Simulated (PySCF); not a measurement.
An equivalent PySCF input for At⁺ (astatine, charge +1), [Xe] 4f14 5d10 6s2 6p4, high-spin 3P determinant, with a scalar-relativistic core potential:

```python
from pyscf import gto, scf, dft, mp, cc
import basis_set_exchange as bse
txt = bse.get_basis("aug-cc-pVDZ-PP", elements=["At"], fmt="nwchem", header=False)
cut = txt.index("\nECP")
mol = gto.M(atom="At 0 0 0", charge=1, spin=2, symmetry="D2h",
            basis=gto.basis.parse(txt[:cut]),
            ecp={"At": gto.basis.parse_ecp(txt[cut:])})
mf = scf.UHF(mol)
mf.irrep_nelec = {'Ag': (4, 4), 'B1g': (1, 1), 'B2g': (1, 1), 'B3g': (1, 1), 'B1u': (2, 1), 'B2u': (2, 2), 'B3u': (2, 1)}
mf.kernel()
```

It reaches the same state as the run whose output follows, and the same energy. The run itself started from symmetry-adapted Hartree-Fock orbitals and held the occupation by maximum overlap, so the iterations belong to that start.

```
SCF conv_tol = 1e-09
number electrons alpha = 13  beta = 11
cycle= 1 E= -261.022378805946  delta_E= -0.0022  |g|= 0.0142  |ddm|= 0.0701
cycle= 2 E= -261.022546260273  delta_E= -0.000167  |g|= 0.00403  |ddm|= 0.0197
cycle= 3 E= -261.022561683501  delta_E= -1.54e-05  |g|= 0.000249  |ddm|= 0.0097
cycle= 4 E= -261.02256179078  delta_E= -1.07e-07  |g|= 5.04e-05  |ddm|= 0.0021
cycle= 5 E= -261.022561794743  delta_E= -3.96e-09  |g|= 1.18e-05  |ddm|= 0.000429
cycle= 6 E= -261.022561794901  delta_E= -1.58e-10  |g|= 2e-06  |ddm|= 8.44e-05
converged SCF energy = -261.022561794901  <S^2> = 2.0059209  2S+1 = 3.0039447
```

Energies and moments cover only the electrons outside the core potential. Spin-orbit coupling is strong in this species (close to jj coupling), so the high-spin LS determinant is a model state, not a physical level.

The PySCF run behind this took 0.11 s on one thread of Arm Neoverse V1. The host was shared with other jobs, which can slow a run. Work shared with other runs, such as the integrals, isn't counted.
